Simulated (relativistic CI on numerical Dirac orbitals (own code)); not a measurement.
Radial Dirac CI calculation of Rn19+.

Command:

```sh
python run_levels.py task.json out
```

Input:

```
atom Rn  Z=86  charge=19  electrons=67
nucleus A=222  rms_radius_fm=5.6915
hamiltonian dirac-coulomb  breit=on  qed=on  c_scale=1
orbitals kli  potential=per-configuration
slater_scale 1
correlation none
mixing on
grid step=0.0125 r_max=10.1
scf mixing=0.4 start=green max_iterations=150 tolerance=2e-08 node_fill=0.05
configurations
  [Kr] 4d10 4f14 5s2 5p5
end
```

Output:

```
SCF 1: [Kr] 4d10 4f14 5s2 5p5
 iter      energy (Ha)   residual   last orbital (Ha)
    1    -23156.746499   7.26e+00    -33.71015
    2    -23414.248864   3.30e+00    -25.00405
    3    -23471.988790   5.11e-01    -18.97900
    4    -23474.183310   3.96e-01    -19.20558
    5    -23474.955504   4.48e-02    -18.51398
    6    -23474.960622   5.27e-03    -18.47476
    7    -23474.961827   1.74e-03    -18.46752
    8    -23474.962075   1.78e-04    -18.46904
    9    -23474.962117   4.65e-05    -18.46924
   10    -23474.962110   5.25e-07    -18.46918
   11    -23474.962110   1.82e-07    -18.46918
   12    -23474.962110   1.95e-10    -18.46918
orbital energies (Ha): 4p3/2 -43.3811  4d3/2 -35.3051  4d5/2 -34.2181  4f5/2 -23.6623  4f7/2 -23.3939  5s -21.8931  5p1/2 -19.9547  5p3/2 -18.4692
configuration averages (Ha): Dirac-Coulomb, Breit, QED
  5p5                         -23474.962110   29.307833   20.396287
levels: no., configuration, term, J, E (cm-1), weight
   1 5p5                    2P*  3/2              0.0  1.00
   2 5p5                    2P*  1/2         322051.6  1.00
lowest total energy -23425.747116 Ha
end: converged
```
